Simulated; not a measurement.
Born–Oppenheimer molecular dynamics of ClF$_{4}$H$_{3}$OW (10 atoms, charge 0, multiplicity 1). It starts at the highest image of a converged band. Of that band: The profile has 2 maxima (images 2, 4) with wells between them (image 3): this band takes more than one step, which may be the mechanism or a detour left from its start path. A vibrational analysis at the climbing image gives one clearly imaginary mode, 529i cm⁻¹: a first-order saddle point.

Theory: RKS BLYP-D4/def2-SVP.

```yaml
ensemble: NVE (velocity Verlet)
time_step: 0.5 fs
steps_asked: 200
starting_velocities_drawn_for: 100 K
seed: 2598
```

Frames 2.5 fs apart, positions in Å.

Velocities at 50 fs (Å/ps):

```
W 1.25 0.11 -0.51
Cl -4.47 -0.96 4.60
F -2.01 -0.18 -1.39
F -3.79 -1.74 -2.03
F 0.86 3.71 1.95
F -1.40 -0.07 0.70
H -9.50 -6.38 -3.40
O 2.75 -1.72 -4.08
H 4.04 7.09 -5.95
H 10.00 8.85 19.56
```

```xyz
10
Properties=species:S:1:pos:R:3 time_fs=50 energy_less_start_eV=-0.104 T=200
W 0.237 0.154 -0.040
Cl -0.695 0.651 2.774
F 1.831 -0.305 -1.028
F -0.544 1.862 -0.256
F -1.563 -0.435 0.069
F 0.533 -1.508 0.780
H -0.169 0.011 -1.688
O 1.605 1.106 0.950
H 2.428 1.313 0.457
H 0.507 1.126 2.810
10
Properties=species:S:1:pos:R:3 time_fs=52.5 energy_less_start_eV=-0.095 T=192
W 0.240 0.154 -0.041
Cl -0.707 0.649 2.786
F 1.825 -0.306 -1.032
F -0.554 1.858 -0.261
F -1.560 -0.425 0.074
F 0.529 -1.508 0.782
H -0.191 -0.001 -1.695
O 1.612 1.102 0.940
H 2.436 1.328 0.446
H 0.533 1.149 2.860
10
Properties=species:S:1:pos:R:3 time_fs=55 energy_less_start_eV=-0.089 T=187
W 0.244 0.154 -0.043
Cl -0.717 0.647 2.798
F 1.819 -0.305 -1.035
F -0.562 1.853 -0.266
F -1.558 -0.416 0.079
F 0.525 -1.508 0.785
H -0.205 -0.005 -1.694
O 1.619 1.099 0.930
H 2.435 1.336 0.444
H 0.521 1.159 2.909
10
Properties=species:S:1:pos:R:3 time_fs=57.5 energy_less_start_eV=-0.106 T=202
W 0.247 0.154 -0.045
Cl -0.725 0.646 2.810
F 1.812 -0.305 -1.040
F -0.571 1.847 -0.272
F -1.556 -0.407 0.084
F 0.522 -1.509 0.787
H -0.210 -0.001 -1.685
O 1.625 1.098 0.922
H 2.438 1.342 0.442
H 0.464 1.151 2.955
10
Properties=species:S:1:pos:R:3 time_fs=60 energy_less_start_eV=-0.086 T=183
W 0.250 0.154 -0.047
Cl -0.734 0.645 2.823
F 1.804 -0.304 -1.046
F -0.578 1.841 -0.277
F -1.555 -0.398 0.090
F 0.518 -1.509 0.790
H -0.205 0.009 -1.673
O 1.629 1.097 0.916
H 2.451 1.347 0.436
H 0.417 1.148 3.004
10
Properties=species:S:1:pos:R:3 time_fs=62.5 energy_less_start_eV=-0.103 T=199
W 0.253 0.154 -0.049
Cl -0.744 0.644 2.836
F 1.797 -0.303 -1.053
F -0.584 1.836 -0.282
F -1.553 -0.389 0.097
F 0.513 -1.510 0.793
H -0.197 0.023 -1.671
O 1.633 1.097 0.910
H 2.458 1.346 0.434
H 0.422 1.170 3.062
10
Properties=species:S:1:pos:R:3 time_fs=65 energy_less_start_eV=-0.084 T=181
W 0.257 0.154 -0.051
Cl -0.755 0.642 2.848
F 1.791 -0.303 -1.061
F -0.588 1.830 -0.288
F -1.552 -0.381 0.103
F 0.509 -1.510 0.796
H -0.187 0.039 -1.682
O 1.636 1.099 0.906
H 2.457 1.340 0.437
H 0.436 1.195 3.122
10
Properties=species:S:1:pos:R:3 time_fs=67.5 energy_less_start_eV=-0.088 T=185
W 0.259 0.153 -0.053
Cl -0.764 0.641 2.862
F 1.786 -0.303 -1.071
F -0.592 1.824 -0.293
F -1.552 -0.374 0.110
F 0.505 -1.510 0.799
H -0.180 0.054 -1.700
O 1.638 1.102 0.903
H 2.464 1.333 0.434
H 0.406 1.200 3.171
10
Properties=species:S:1:pos:R:3 time_fs=70 energy_less_start_eV=-0.088 T=185
W 0.262 0.153 -0.055
Cl -0.772 0.641 2.876
F 1.782 -0.304 -1.081
F -0.594 1.819 -0.297
F -1.552 -0.368 0.118
F 0.502 -1.510 0.802
H -0.175 0.069 -1.713
O 1.638 1.105 0.902
H 2.475 1.325 0.428
H 0.342 1.188 3.209
10
Properties=species:S:1:pos:R:3 time_fs=72.5 energy_less_start_eV=-0.074 T=172
W 0.265 0.153 -0.057
Cl -0.780 0.641 2.889
F 1.780 -0.306 -1.093
F -0.595 1.815 -0.302
F -1.552 -0.362 0.125
F 0.498 -1.509 0.805
H -0.174 0.080 -1.713
O 1.638 1.109 0.901
H 2.474 1.312 0.427
H 0.304 1.190 3.255
10
Properties=species:S:1:pos:R:3 time_fs=75 energy_less_start_eV=-0.090 T=187
W 0.267 0.152 -0.059
Cl -0.790 0.640 2.903
F 1.779 -0.308 -1.106
F -0.594 1.811 -0.306
F -1.552 -0.357 0.133
F 0.494 -1.508 0.807
H -0.178 0.086 -1.702
O 1.636 1.114 0.901
H 2.469 1.299 0.427
H 0.314 1.215 3.315
10
Properties=species:S:1:pos:R:3 time_fs=77.5 energy_less_start_eV=-0.068 T=166
W 0.269 0.152 -0.062
Cl -0.800 0.639 2.917
F 1.779 -0.311 -1.119
F -0.592 1.809 -0.309
F -1.552 -0.353 0.141
F 0.491 -1.507 0.809
H -0.188 0.085 -1.688
O 1.633 1.119 0.901
H 2.474 1.288 0.423
H 0.316 1.235 3.369
```

Of the whole run (100 fs, mean temperature of the second half 179 K): The conserved energy stayed within 0.022 meV per atom of its start (net change 0.0043 meV per atom), so the integration is sound. The kinetic energy rose, since the run started high on the potential surface and went downhill. It ends in pieces (ClH + F4H2OW), so much of that is their flight and rotation, not heat. A run of 0.1 ps of so small a system gives no equilibrium averages. The orbitals stay closed-shell, which can raise the energy where a bond breaks towards radicals; this wasn't checked here.

The run took 7.4 min on 4 threads of Arm Neoverse V1, on a shared host, peak memory 0.2 GiB.
